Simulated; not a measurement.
Reactions of BH3Te, SMILES `B[TeH]`.

Computed with an electronic-structure code on PBE0-D4/def2-TZVP structures; ΔE is electronic, products minus reactants. CCSD(T)/CBS adds triple-zeta CCSD(T) − MP2 to the extrapolated MP2 energy (def2 sets, frozen cores). This one scheme is used for every species. DFT in def2-TZVPP. Elements past krypton have def2 core potentials. For Sn, Te outer-core shells are correlated without core-valence functions, which leaves a few kJ/mol of doubt a bond. Scalar relativity is left out up to krypton. One conformer a species, not always the lowest.

```tsv
reaction	CCSD(T)/CBS(def2) (kJ/mol)
`B[TeH]` + `C[NH][SnH2][CH]=O` → `O=CB[TeH]` + `C[NH][SnH3]`	-18
`B[TeH]` + `BN=CSC` → `CSB[TeH]` + `BN=C`	-87
`B[TeH]` + `[SiH3]S` → `BS[SiH3]` + H₂Te	?
`B[TeH]` + `CCC(O)Cl` → `B[Te]C` + `CC(O)Cl`	?
`B[TeH]` + `[NH2][AlH][SiH2]O` → `[NH2][AlH][SiH2][TeH]` + `BO`	-65
`B[TeH]` + `CC(C)CC(=O)O` → `BCC(C)C` + `O=C(O)[TeH]`	94
`B[TeH]` + `O[SiH2][Zn][SiH3]` → `[BH2][Zn][SiH3]` + `O[SiH2][TeH]`	47
```

Q: Fill in the missing values. (An estimate is asked.)

A: Computed: `B[TeH]` + `[SiH3]S` → `BS[SiH3]` + H₂Te: -11.8 kJ/mol; `B[TeH]` + `CCC(O)Cl` → `B[Te]C` + `CC(O)Cl`: -10.4 kJ/mol.

Largest T1 diagnostic: 0.017, for `O=CB[TeH]`.

Wall-clock times of runs on species here: PBE0-D4/def2-TZVP vibrational analysis (17 runs), 1.5 s to 4.3 min each. They ran on 2 to 4 threads of various Arm Neoverse and Intel Xeon processors (where recorded). Some shared hosts; development build.
